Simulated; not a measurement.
Start from `C=CSC=O` and change one atom or group to get `O=CS[SiH3]`.

PBE0-D4/def2-TZVP geometries, multiplicity 1. Each molecule was computed in one conformer, which needn't be the lowest.

```csv
property,`C=CSC=O`
HOMO energy (B3LYP/def2-TZVPP) / eV,-6.91
"ideal-gas entropy at 298 K and 1 bar (rigid rotor, harmonic PBE0-D4/def2-TZVP) / J/(mol·K)",320
size of the dipole moment (ωB97M-V/def2-TZVPP) / D,1.56
LUMO energy (ωB97M-V/def2-TZVPP) / eV,0.96
HOMO energy (PBE0/def2-TZVPP) / eV,-7.12
HOMO energy (PBE/def2-TZVPP) / eV,-6.09
```

Task: Give the same properties after the change, and the shifts. (Estimate.)

Result: The calculation gave: 
```csv
property,`O=CS[SiH3]`,shift
HOMO energy (B3LYP/def2-TZVPP) / eV,-7.81,-0.90
"ideal-gas entropy at 298 K and 1 bar (rigid rotor, harmonic PBE0-D4/def2-TZVP) / J/(mol·K)",316,-4
size of the dipole moment (ωB97M-V/def2-TZVPP) / D,1.12,-0.44
LUMO energy (ωB97M-V/def2-TZVPP) / eV,1.03,0.07
HOMO energy (PBE0/def2-TZVPP) / eV,-8.04,-0.92
HOMO energy (PBE/def2-TZVPP) / eV,-6.56,-0.47
```

The zero-point energy changes by -44.7 kJ/mol with -3 modes. Dipoles are sizes alone; their direction can turn.

B3LYP here is the variant with VWN-RPA as its local correlation; programs differ in this.

Positive LUMOs are unbound, so they and the gaps depend on the basis.

Wall times of runs on species here (8 to 9 atoms): PBE0-D4/def2-TZVPP single point (2 runs), 3.4 to 4.4 s each; B97M-V/def2-TZVPP single point (2 runs), 12 to 15 s each; PBE0-D4/def2-TZVP relaxation (2 runs), 38 to 41 s each; PBE0-D4/def2-TZVP vibrational analysis (2 runs), 1.9 to 3.2 min each. They ran on 2 threads of Arm Neoverse V1. The hosts were shared with other jobs. The program was a development build.
